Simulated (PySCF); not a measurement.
C4H10Te (SMILES CC(C)(C)[TeH]), singlet, geometry from GFN2-xTB (all electrons, no relativity); CASSCF(4,5)/STO-3G (PySCF).

Starting point, a job that works:

Input for PySCF:
```python
from pyscf import gto, scf, mcscf
import numpy

mol = gto.M(
    atom='''
Te   -0.71331492    0.36877736    0.61235314
H    -1.38374428    1.23593133   -0.61807229
C     0.85258280   -0.44957834   -0.70067743
C     0.21247166   -1.23190104   -1.83389105
C     1.69900928    0.68282818   -1.25499441
C     1.70173068   -1.36880022    0.15979691
H     0.98412874   -1.66149461   -2.47431681
H    -0.41428697   -0.58609263   -2.44584833
H    -0.40055257   -2.04491679   -1.44983183
H     1.09578879    1.35967156   -1.85697450
H     2.16172342    1.25372779   -0.45232466
H     2.49226819    0.28178449   -1.88752891
H     2.15674485   -0.82185409    0.98378187
H     1.10367266   -2.17914964    0.57302918
H     2.50186646   -1.80932187   -0.43568072
''',
    basis='sto-3g',
    verbose=3,
)

mf = scf.RHF(mol)
mf.kernel()
mc = mcscf.CASSCF(mf, 5, 4)
mc.fix_spin_(ss=0.0)
mc.kernel()
occ = numpy.linalg.eigvalsh(mc.fcisolver.make_rdm1(mc.ci, mc.ncas, mc.nelecas))[::-1]
ss = mc.fcisolver.spin_square(mc.ci, mc.ncas, mc.nelecas)[0]
print('natural occupations', occ.round(4), ' <S^2>', round(ss, 4))
```

It converges to -6702.62099 Eh.

Edit:
```diff
 mf.kernel()
-mc = mcscf.CASSCF(mf, 5, 4)
+mc = mcscf.CASSCF(mf, 4, 5)
 mc.fix_spin_(ss=0.0)
```

Task: Predict the outcome of the edited job.

Result: The numbers of orbitals and electrons are swapped; PySCF takes orbitals first. The run stops with an error: `AssertionError`.

Edit:
```diff
 mf.kernel()
-mc = mcscf.CASSCF(mf, 5, 4)
+mc = mcscf.CASSCF(mf, 5, 5)
 mc.fix_spin_(ss=0.0)
```

Task: What does the program do after this edit?

Result: The active electrons leave an odd number for the core. The run stops with an error: `AssertionError`.

Edit:
```diff
 mc.fix_spin_(ss=0.0)
+mc.max_cycle_macro = 1
 mc.kernel()
```

Task: What does the program do after this edit?

Result: max_cycle_macro is too small. The run doesn't converge: `natural occupations [1.9976e+00 1.9614e+00 3.9300e-02 1.6000e-03 1.0000e-04]  <S^2> 0.0`.
